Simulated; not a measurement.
One start relaxed at several levels (unnamed code in def2-TZVP; correlated levels with the program's default frozen cores; the program runs unrestricted): GaF, multiplicity 3.

```xyz
2

Ga    -0.4467    -0.3964    -0.6572
F      0.4467     0.3964     0.6572
```
Charge 0, spin multiplicity 3.

MP2 started from a stationary point reached with r2SCANh/def2-TZVP; CCSD(T) started from a stationary point reached with r2SCANh/def2-TZVP. Bonds are judged by distance (1.2 times the sum of covalent radii, 1.32 for bridging hydrogen, 1.5 where pieces are held stiffly; atoms across a flat four-ring of two O, N, S or halogen bridges, and doubly bridged s-block atoms, are not joined).

The multiplicity alone is fixed; the levels may sit in different spatial states.

```tsv
level	first stationary point	lowering from it (kcal/mol)	final structure	point group	F–Ga bonds (Å)	lowest mode (cm⁻¹)	rough cost (core-s, shared machine)
r2SCANh	minimum	0.0	same bonds	C∞v	1.756	656	40
CAM-B3LYP	minimum	0.0	same bonds	C∞v	1.764	643	30
MP2	minimum	0.0	same bonds	C∞v	1.756	675	60 (from a pre-relaxed start)
CCSD(T)	minimum	0.0	same bonds	C∞v	1.758	666	800 (from a pre-relaxed start)
```

r2SCANh: At this level the state lies 86.0 kcal/mol above the end found at multiplicity 1.
r2SCANh, CAM-B3LYP: At the end point <S²> = 2.00.
CAM-B3LYP: At this level the state lies 94.4 kcal/mol above the end found at multiplicity 1.
MP2: At this level the state lies 85.2 kcal/mol above the end found at multiplicity 1.
MP2, CCSD(T): At the end point <S²> of the reference = 2.00.
CCSD(T): At this level the state lies 88.3 kcal/mol above the end found at multiplicity 1.
